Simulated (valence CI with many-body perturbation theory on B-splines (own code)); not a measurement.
Pa¹⁸⁺: calculated level list

Method: configuration interaction combined with many-body perturbation theory (CI+MBPT): five valence electrons over a frozen Dirac-Fock core [Xe] 4f14, radial functions for each j: 7 s, 7 p, 8 d, 6 f, 4 g, 1 h, with the one-electron correlation potential Σ1, the two-electron term Σ2, the three-electron term Σ3, Breit, model QED; selected CI, second order for the rest, scaled by the run's own slope (own B-spline code, finite nucleus).

No measured spectrum was set against this ion. As an estimate, terms of the open shell hold to 2 to 4 % of their energy, and close levels can change places. Among the levels kept, up to 720 cm⁻¹ of a level comes from second order outside the variational space, and about a tenth of that is noise between levels of different J, which matters for small intervals. Excitations out of the core, of the other parity, are not computed and may begin above about 72.9 eV (a cautious bound); beyond it only levels of the ground parity were kept, without lifetimes.

Levels 1 to 45 of 99, with energies above the lowest level, (5d3/2^4 5d5/2) J=5/2. "Leading %" is the weight of the configuration and term that name the level; weights of strongly mixed levels are sums over their largest components and can fall short. In the jj column 3d3/2^4 stands for four electrons in 3d with j = 3/2. Lifetimes count E1, E2, E3, M1 and M2 decay at the calculated energies, and are blank where another channel may lead or the interval is too uncertain; long ones can be off by a factor of two.

```tsv
No.	Configuration	Term	J	E (cm⁻¹)	Leading %	g	Lifetime	Second component	Leading jj
1	5d⁵	⁴P	5/2	0	28	1.392		20 % 5d⁵ ²D	5d3/2^4 5d5/2 (90 %)
2	5d⁵	⁶S	5/2	51312	39	1.331	195 μs	23 % 5d⁵ ²F	5d3/2^3 5d5/2^2 (84 %)
3	5d⁵	⁴G	7/2	71766	36	1.165	340 μs	22 % 5d⁵ ⁴D	5d3/2^3 5d5/2^2 (98 %)
4	5d⁵	⁴D	3/2	73867	42	1.201	134 μs	30 % 5d⁵ ⁴P	5d3/2^3 5d5/2^2 (97 %)
5	5d⁵	²H	11/2	76486	40	1.123		38 % 5d⁵ ⁴G	5d3/2^3 5d5/2^2 (97 %)
6	5d⁵	⁴G	9/2	82452	35	1.147	49.6 ms	26 % 5d⁵ ²G	5d3/2^3 5d5/2^2 (94 %)
7	5d⁵	⁴D	5/2	86337	33	1.140	1.50 ms	24 % 5d⁵ ²D	5d3/2^3 5d5/2^2 (88 %)
8	5d⁵	⁴P	1/2	90045	47	1.799	7.93 ms	25 % 5d⁵ ²S	5d3/2^3 5d5/2^2 (86 %)
9	5d⁵	²F	7/2	95202	39	1.087	4.52 ms	30 % 5d⁵ ²G	5d3/2^3 5d5/2^2 (95 %)
10	5d⁵	²D	3/2	117850	55	0.785	727 μs	24 % 5d⁵ ⁴F	5d3/2^3 5d5/2^2 (81 %)
11	5d⁵	²D	5/2	123290	31	1.271	73.1 μs	26 % 5d⁵ ⁶S	5d3/2^2 5d5/2^3 (82 %)
12	5d⁵	⁴D	7/2	135360	52	1.220	144 μs	39 % 5d⁵ ⁴G	5d3/2^2 5d5/2^3 (97 %)
13	5d⁵	²I	11/2	138710	52	1.086	208 μs	46 % 5d⁵ ⁴G	5d3/2^2 5d5/2^3 (97 %)
14	5d⁵	⁴G	9/2	141200	56	1.149	213 μs	38 % 5d⁵ ²G	5d3/2^2 5d5/2^3 (94 %)
15	5d⁵	⁴D	1/2	144760	75	0.553	116 μs	15 % 5d⁵ ²S	5d3/2^2 5d5/2^3 (96 %)
16	5d⁵	²I	13/2	148890	99	1.075	970 μs		5d3/2^2 5d5/2^3 (99 %)
17	5d⁵	⁴P	3/2	149210	53	1.190	68.9 μs	33 % 5d⁵ ⁴F	5d3/2^2 5d5/2^3 (95 %)
18	5d⁵	²F	5/2	151040	42	1.017	132 μs	29 % 5d⁵ ⁴D	5d3/2^2 5d5/2^3 (94 %)
19	5d⁵	²H	9/2	161880	51	1.111	97.3 μs	47 % 5d⁵ ⁴F	5d3/2^2 5d5/2^3 (99 %)
20	5d⁵	²G	7/2	164360	61	0.992	362 μs	35 % 5d⁵ ²F	5d3/2^2 5d5/2^3 (99 %)
21	5d⁵	⁴F	5/2	166230	62	1.048	101 μs	24 % 5d⁵ ²D	5d3/2^2 5d5/2^3 (96 %)
22	5d⁵	²D	3/2	169270	87	0.848	237 μs	7 % 5d⁵ ⁴D	5d3/2^2 5d5/2^3 (81 %)
23	5d⁵	⁴P	1/2	176630	38	1.805	118 μs	33 % 5d⁵ ²P	5d3/2^2 5d5/2^3 (76 %)
24	5d⁵	²G	7/2	178060	44	1.047	170 μs	37 % 5d⁵ ²F	5d3/2^2 5d5/2^3 (93 %)
25	5d⁵	²G	9/2	191040	74	1.106	291 μs	14 % 5d⁵ ²H	5d3/2^2 5d5/2^3 (94 %)
26	5d⁵	⁴P	5/2	206880	34	1.274	43.6 μs	20 % 5d⁵ ²F	5d3/2 5d5/2^4 (84 %)
27	5d⁵	²P	3/2	213720	72	1.188	254 μs	26 % 5d⁵ ²D	5d3/2^2 5d5/2^3 (95 %)
28	5d⁵	²D	5/2	219020	66	1.132	103 μs	22 % 5d⁵ ²F	5d3/2^2 5d5/2^3 (76 %)
29	5d⁵	²F	7/2	222080	30	1.193	60.7 μs	30 % 5d⁵ ⁴F	5d3/2 5d5/2^4 (98 %)
30	5d⁵	²D	3/2	227080	32	0.970	47.9 μs	28 % 5d⁵ ⁴D	5d3/2 5d5/2^4 (94 %)
31	5d⁵	²H	11/2	227300	58	1.073	72.4 μs	26 % 5d⁵ ²I	5d3/2 5d5/2^4 (98 %)
32	5d⁵	²G	9/2	237570	60	1.116	87.1 μs	16 % 5d⁵ ²H	5d3/2 5d5/2^4 (93 %)
33	5d⁵	²D	5/2	244540	65	1.115	75.0 μs	22 % 5d⁵ ²F	5d3/2 5d5/2^4 (82 %)
34	5d⁵	²G	7/2	248880	57	1.001	85.1 μs	32 % 5d⁵ ²F	5d3/2 5d5/2^4 (94 %)
35	5d⁵	²P	1/2	261860	59	1.174	80.0 μs	31 % 5d⁵ ²S	5d3/2 5d5/2^4 (85 %)
36	5d⁵	²D	3/2	287220	75	0.874	54.8 μs	17 % 5d⁵ ²P	5d3/2 5d5/2^4 (92 %)
37	5d⁵	²D	5/2	309620	46	1.154	32.0 μs	22 % 5d⁵ ²F	5d5/2^5 (90 %)
38	5d⁴6s	⁴P	1/2	754770	43	2.322		25 % 5d⁴6s ⁶D	5d3/2^4 6s (94 %)
39	5d⁴6s	⁶D	3/2	809070	58	1.754		31 % 5d⁴6s ⁴P	5d3/2^3 5d5/2 6s (94 %)
40	5d⁴6s	⁴D	1/2	820610	37	1.181		32 % 5d⁴6s ²P	5d3/2^3 5d5/2 6s (94 %)
41	5d⁴6s	⁶D	5/2	829970	50	1.451		14 % 5d⁴6s ⁴D	5d3/2^3 5d5/2 6s (81 %)
42	5d⁴6s	⁴F	9/2	833290	32	1.219		19 % 5d⁴6s ²G	5d3/2^3 5d5/2 6s (94 %)
43	5d⁴6s	⁴F	7/2	834440	23	1.150		19 % 5d⁴6s ⁶D	5d3/2^3 5d5/2 6s (91 %)
44	5d⁴6s	⁴D	3/2	841470	43	1.018		19 % 5d⁴6s ⁴F	5d3/2^3 5d5/2 6s (90 %)
45	5d⁴6s	²G	7/2	842400	24	1.116		18 % 5d⁴6s ²F	5d3/2^3 5d5/2 6s (91 %)
```

The ionisation energy to 5d⁴ ³P0 of the next ion comes out as 423.73 eV (NIST: 423 ± 3 eV (theoretical)). All 99 levels together are meant to be complete up to 588350 cm⁻¹.

Timing: the run behind this took 24 min of wall time on one thread of Intel Xeon at 2.3 GHz. The host was shared, so the time is rough.
